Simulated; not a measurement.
Polarisability of the germanium ion Ge4+, [Ar] 3d10, at imaginary frequency. All-electron calculation, scalar-relativistic Kohn-Sham, LDA (Slater exchange, Perdew-Wang correlation), spin-polarised, spherical densities, finite nucleus; Fermi nuclear charge, rms radius 4.0742 fm. Program: a radial shooting solver on a logarithmic mesh with Libxc functionals. Response by self-consistent Sternheimer equations with the Hartree and adiabatic LDA kernel, the relativistic mass of each level held fixed and spin-orbit coupling left out.

| w (hartree) | alpha1(iw) (bohr^3) | alpha2(iw) (bohr^5) |
|---|---|---|
| 0.00266 | 0.8723 | 1.329 |
| 0.0143 | 0.8722 | 1.329 |
| 0.0360 | 0.8720 | 1.328 |
| 0.0697 | 0.8713 | 1.325 |
| 0.118 | 0.8696 | 1.319 |
| 0.186 | 0.8658 | 1.306 |
| 0.280 | 0.8578 | 1.279 |
| 0.413 | 0.8420 | 1.228 |
| 0.605 | 0.8116 | 1.142 |
| 0.892 | 0.7566 | 1.012 |
| 1.35 | 0.6653 | 0.8418 |
| 2.12 | 0.5311 | 0.6441 |
| 3.59 | 0.3597 | 0.4282 |
| 6.94 | 0.1792 | 0.2126 |
| 17.5 | 0.04770 | 0.05411 |

Static values: alpha1 = 0.8723 bohr^3 (0.1293 angstrom^3; uncoupled 1.053), alpha2 = 1.329 bohr^5, alpha3 = 2.803 bohr^7. C6 = 1.672, C8 = 10.89, triple-dipole C9 = 0.9965 atomic units. One-pole (London) frequency 4 C6 / (3 alpha1^2) = 2.931 hartree, against 2.881 for minus the highest occupied eigenvalue.

Time and hardware: the run behind this took 0.56 s of wall time on one thread (processor not recorded).
